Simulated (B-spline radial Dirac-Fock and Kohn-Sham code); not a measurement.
Electron momentum distribution of Mt⁹⁶⁺: Compton profiles

System: meitnerium as Mt⁹⁶⁺, configuration [Ne] 3s2 3p1 (predicted ground configuration).

The run's input, task.json:

```json
{"items": [{
  "Z": 109,
  "q": 96,
  "cfg": [[1, 0, 2], [2, 0, 2], [2, 1, 6], [3, 0, 2], [3, 1, 1]],
  "A": 277,
  "rrms": 6.0196,
  "do": ["scatter"],
  "s": [0.0, 0.05, 0.1, 0.15, 0.2, 0.25, 0.3, 0.35, 0.4, 0.45, 0.5, 0.6, 0.7, 0.8, 0.9, 1.0, 1.1, 1.2, 1.4, 1.6, 1.8, 2.0, 2.5, 3.0, 3.5, 4.0, 5.0, 6.0],
  "pz": [0, 0.1, 0.2, 0.3, 0.4, 0.5, 0.6, 0.8, 1.0, 1.2, 1.4, 1.6, 1.8, 2.0, 2.5, 3.0, 4.0, 5.0, 7.0, 10.0, 15.0, 20.0, 30.0, 40.0, 60.0, 100.0],
  "hv_scatter": [5000, 10000, 30000, 50000, 100000, 200000, 500000, 1000000]
}]}
```

Command: `python xray_run.py task.json out`

Calculated with an atomic code on a B-spline grid, using the impulse approximation on Dirac-Fock orbitals of the configuration average with a finite nucleus. pz is in atomic units of momentum; subshell profiles are per electron, for a selection of subshells; open shells are spread over both j values by their weights.

| pz | J total | J 2s1/2 | J 3s1/2 | J 3p3/2 |
| --- | --- | --- | --- | --- |
| 5 | 0.2087 | 0.0191 | 0.0331 | 0.0269 |
| 7 | 0.1942 | 0.0183 | 0.0272 | 0.0259 |
| 10 | 0.1698 | 0.0168 | 0.0180 | 0.0229 |
| 15 | 0.1329 | 0.0137 | 0.00747 | 0.0146 |
| 20 | 0.1076 | 0.0103 | 0.00392 | 0.00705 |
| 30 | 0.07566 | 0.00488 | 0.00338 | 0.00173 |
| 40 | 0.05058 | 0.00194 | 0.00196 | 0.00153 |
| 60 | 0.02187 | 0.000504 | 0.000262 | 0.000788 |
| 100 | 0.006731 | 0.000408 | 0.000107 | 9.04e-05 |

Q: What is the peak value J(0), and which subshell contributes most to it?

A: J(0) = 0.2262. The 3s1/2 subshell gives the largest part, 36 %.

Mean momentum ⟨p⟩ by subshell (a.u.): 1s1/2 163, 2s1/2 58.3, 2p1/2 74.0, 2p3/2 51.4, 3s1/2 29.7, 3p1/2 35.0, 3p3/2 28.4.
